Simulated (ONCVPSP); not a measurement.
## Pseudopotential generation for gold: ONCV, PBE, scalar-relativistic.

gold (Au), optimised norm-conserving Vanderbilt (ONCV), made with ONCVPSP 4.0.1 (PBE, scalar-relativistic). Core [Xe] 4f14, reference 5d10 6s0.5 (charge +0.5). Waves: 6s: rc 1.80 bohr, ncon 4, nbas 8, qcut 2.9 1/bohr, 1 projector; p scattering state at 0.1 Ha: rc 2.00 bohr, ncon 4, nbas 8, qcut 3.4 1/bohr, local; 5d: rc 2.10 bohr, ncon 5, nbas 10, qcut 7.9 1/bohr, 2 projectors, debl 3 Ha. Local part: the p channel. Core correction: Teter function fitted to the true core (icmod 2), fcfact 0.5.

All-electron outer shells of the reference configuration (PBE, scalar-relativistic, ld1.x):

| shell | level (eV) | outermost node (bohr) | outermost maximum (bohr) |
| --- | --- | --- | --- |
| 5p | -63.91 | 0.52 | 0.96 |
| 5d | -10.96 | 0.56 | 1.21 |
| 6s | -9.38 | 1.11 | 2.27 |

**Question.** Is a potential produced?

**Answer.** No. ONCVPSP 4.0.1 stopped with "test_data: rc < rc(lloc) for l = 0. Not allowed.": the input breaks a rule of the program: no channel may have a smaller radius than the local channel.

Cost: the ONCVPSP run behind this lasted 0.01 s of wall time on one thread (processor not recorded).
